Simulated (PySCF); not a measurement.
**Core levels of `[OH][W]([F])([F])([F])([F])[F]`, F₅HOW**

Bonds: W1-O2 1.823 Å, W1-F4 1.848 Å, W1-F5 1.850 Å, W1-F6 1.850 Å, W1-F7 1.850 Å, W1-F8 1.850 Å. O2 carries H3.

Method: core levels at PBE0/pcJ-1 (dyall-v2z on W), isolated molecule, Gaussian nuclear model, structure from PBE0-D3(BJ)/def2-SVP; PySCF 2.14 with density-fitted X2C routines.

Spinor energies are not binding energies: they lack relaxation and carry the functional's self-interaction error, while the splittings of deep shells compare well with spectra.

Task: List the spinor energies −ε of W1 between 25 eV and 9 keV with their spin–orbit splittings (two-component X2C with spin–orbit coupling (screened-nuclear two-electron part)).

Result: 
| shell | −ε (eV) | splitting (eV) |
| --- | --- | --- |
| 3s | 2788.3 |  |
| 3p1/2 | 2552.3 | 293.52 |
| 3p3/2 | 2258.8 |  |
| 3d3/2 | 1862.8 | 63.56 |
| 3d5/2 | 1799.2 |  |
| 4s | 588.1 |  |
| 4p1/2 | 489.9 | 68.30 |
| 4p3/2 | 421.6 |  |
| 4d3/2 | 260.15 | 12.74 |
| 4d5/2 | 247.41 |  |
| 4f5/2 | 44.10 | 2.27 |
| 4f7/2 | 41.83 |  |
| 5s | 88.52 |  |
| 5p1/2 | 58.58 | 10.06 |
| 5p3/2 | 48.53 |  |

The PBE0/pcJ-1 W:dyall-v2z NMR shielding run behind this (8 atoms in its input) took 24 min of wall time on one thread of Arm Neoverse N1, with a peak memory of 2.3 GiB. The host was shared, so the time is rough.
